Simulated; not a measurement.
All-electron atom: Ho27+ in [Kr] 4d4.

Method: Dirac Kohn-Sham, HCTH/407, spin-unpolarised, spherical densities, finite nucleus; open shells fill j = l - 1/2 first; Fermi nuclear charge, rms radius 5.2022 fm; computed with a radial shooting solver on a logarithmic mesh with Libxc functionals.

Energy parts (eV):
| part | energy |
|---|---|
| total | -334305.09 |
| kinetic | 368775.91 |
| electron-nucleus | -787191.87 |
| Hartree | 90694.83 |
| exchange-correlation | -6583.96 |

Orbitals (lengths in bohr, moments of r in powers of bohr; <r^-3> diverges for s and p1/2):
| orbital | occ. | eigenvalue (eV) | <r^-3> | small-component weight |
|---|---|---|---|---|
| 1s1/2 | 2 | -56335.82 | - | 6.27e-02 |
| 2s1/2 | 2 | -10202.51 | - | 1.40e-02 |
| 2p1/2 | 2 | -9759.878 | - | 1.40e-02 |
| 2p3/2 | 4 | -8903.053 | 11590 | 1.29e-02 |
| 3s1/2 | 2 | -2983.355 | - | 4.55e-03 |
| 3p1/2 | 2 | -2790.732 | - | 4.49e-03 |
| 3p3/2 | 4 | -2608.744 | 2556 | 4.18e-03 |
| 3d3/2 | 4 | -2280.378 | 434.5 | 4.06e-03 |
| 3d5/2 | 6 | -2240.376 | 381.7 | 3.97e-03 |
| 4s1/2 | 2 | -1230.007 | - | 1.74e-03 |
| 4p1/2 | 2 | -1150.238 | - | 1.69e-03 |
| 4p3/2 | 4 | -1099.025 | 731.6 | 1.60e-03 |
| 4d3/2 | 4 | -967.1137 | 117.9 | 1.48e-03 |
| 4d5/2 | 0 | -956.3941 | 103.1 | 1.45e-03 |
| 4f5/2 | 0 | -799.4573 | 23.72 | 1.22e-03 |
| 4f7/2 | 0 | -796.8654 | 23.10 | 1.22e-03 |
| 5s1/2 | 0 | -659.0696 | - | 8.37e-04 |
| 5p1/2 | 0 | -623.4185 | - | 8.08e-04 |
| 5p3/2 | 0 | -603.6342 | 285.2 | 7.75e-04 |
| 5d3/2 | 0 | -545.2175 | 46.56 | 7.20e-04 |
| 5d5/2 | 0 | -540.9811 | 40.74 | 7.12e-04 |

The highest occupied level is 4d3/2 at -967.11 eV. The density falls to 0.001 e/bohr^3 at r = 1.29 bohr. For comparison, the ionisation energy in NIST's Atomic Spectra Database is 985 eV (theoretical). In exact Kohn-Sham theory the highest level is minus the ionisation energy, but local and semilocal functionals leave it too shallow, through self-interaction and a potential that decays too fast; potentials with the right tail come closer. Summed over all electrons, <r^2> = 4.346 bohr^2, which gives a Langevin (diamagnetic) susceptibility term of -3.44 x 10^-6 cm^3/mol. The electron density at the nucleus is 8.049e+05 e/bohr^3.

Beside tabulated values, note that spin-unpolarised runs miss the spin-polarisation part of the exchange energy of open shells.

Cost: the run behind this took 0.11 s of wall time on one thread (processor not recorded).
